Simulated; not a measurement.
Reactions of C3H8F2OSi (`CC(C)O[SiH](F)F`).

Program: an electronic-structure code. Geometries: PBE0-D4/def2-TZVP. ΔE: electronic, gas phase. CCSD(T)/CBS adds triple-zeta CCSD(T) − MP2 to the extrapolated MP2 energy (def2 sets, frozen cores). This one scheme is used for every species. For Ge outer-core shells are correlated without core-valence functions, which leaves a few kJ/mol of doubt a bond. Scalar relativity is left out up to krypton. Each species was taken in one conformer, which may not be the lowest.

Order these by ΔE at CCSD(T)/CBS, lowest first. (Best estimate.)
A. `CC(C)O[SiH](F)F` + `[AlH2][SiH3]` → `F[SiH](F)[AlH2]` + `CC(C)O[SiH3]`
B. `CC(C)O[SiH](F)F` + CH₃OH → `COC(C)C` + `O[SiH](F)F`
C. `CC(C)O[SiH](F)F` + `F[SiH](Cl)[S][GeH3]` → `F[SiH](F)[S][GeH3]` + `CC(C)O[SiH](F)Cl`
D. `CC(C)O[SiH](F)F` + `C=C[SiH2][S][AlH2]` → `C=C[SiH2]S[SiH](F)F` + `CC(C)[O][AlH2]`
E. `CC(C)O[SiH](F)F` + `[SiH3]N[SiH](Cl)Cl` → `F[SiH](F)N[SiH](Cl)Cl` + `CC(C)O[SiH3]`
F. `CC(C)O[SiH](F)F` + fluoromethane → `F[SiH](F)F` + `COC(C)C`

F (-0.50 eV), B (-0.16 eV), C (-0.02 eV), E (+0.09 eV), D (+0.43 eV), A (+0.59 eV).

Largest T1 diagnostic: 0.012, for `[AlH2][SiH3]`.

Wall times of runs on species here: PBE0-D4/def2-TZVP vibrational analysis (11 runs), 7.5 s to 4.1 min each. They ran on 2 to 4 threads of various Arm Neoverse and Intel Xeon processors (where recorded). Some shared hosts; development build.
